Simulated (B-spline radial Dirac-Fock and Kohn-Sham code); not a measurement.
# Kohn-Sham estimates against Dirac-Fock for the levels of Pu³⁺

System: the Pu³⁺ ion, 1s2 2s2 2p6 3s2 3p6 3d10 4s2 4p6 4d10 4f14 5s2 5p6 5d10 5f5 6s2 6p6.

The density-functional columns are spherical, spin-unpolarised Dirac-Kohn-Sham results without Breit or QED terms: −ε is minus the orbital energy of the initial state and ΔSCF the difference of two total energies. The reference in the last column comes from multi-electron Dirac-Fock with separately optimised hole states, Breit and Lamb-shift corrections added in first order. All numbers are from a radial atomic solver, in eV; a selection of levels is shown. The Kohn-Sham columns are given as differences from the reference. For the 1s level of heavy atoms much of the gap between ΔSCF and the reference is the Breit and QED part, -794.1 eV here; for other levels the error of the functional can be larger.

```
     level  PBE −ε − DF  PBE ΔSCF − DF  LDA −ε − DF  LDA ΔSCF − DF  Dirac-Fock
    K (1s)        +82.3         +884.0         -6.2         +792.2    121814.1
   L1 (2s)       -171.1          -17.0       -185.7          -31.3     23146.4
L2 (2p1/2)       -101.0         +102.2       -108.4          +94.9     22299.6
L3 (2p3/2)       -151.4           +3.8       -154.4           +1.0     18089.2
   M1 (3s)       -114.6          -67.8       -118.5          -71.5      5974.1
M2 (3p1/2)        -91.2          -40.1        -92.9          -41.7      5591.0
M3 (3p3/2)        -94.5          -51.2        -95.1          -51.6      4607.0
M4 (3d3/2)        -70.2          -17.5        -70.0          -17.3      4007.2
M5 (3d5/2)        -73.4          -23.4        -73.1          -23.0      3812.5
   N1 (4s)        -69.0          -47.8        -70.9          -49.7      1599.8
N2 (4p1/2)        -59.0          -37.7        -59.9          -38.6      1425.4
N3 (4p3/2)        -57.6          -38.4        -58.4          -39.2      1163.8
N4 (4d3/2)        -43.2          -23.8        -43.3          -23.9       886.3
N5 (4d5/2)        -43.0          -24.1        -43.1          -24.2       838.5
N6 (4f5/2)        -22.1           -2.4        -21.7           -2.0       471.5
N7 (4f7/2)        -22.5           -3.1        -22.1           -2.6       459.2
   O1 (5s)        -27.5          -16.4        -27.2          -16.1       390.2
O2 (5p1/2)        -21.8          -11.0        -21.3          -10.5       319.4
O3 (5p3/2)        -22.4          -12.4        -22.4          -12.4       256.8
O4 (5d3/2)        -11.4           -2.1        -11.2           -1.9       150.0
O5 (5d5/2)        -11.4           -2.3        -11.3           -2.2       140.6
 O6,7 (5f)         -4.4           +2.9         -4.1           +3.1       32.50
   P1 (6s)         -9.1           -2.2         -8.8           -1.9       83.97
P2 (6p1/2)         -5.2           +1.2         -4.9           +1.6       60.90
P3 (6p3/2)         -4.7           +1.2         -4.5           +1.4       49.77
```

Values without a named source are computed, but for edge energies of neutral atoms, which are taken from tables.
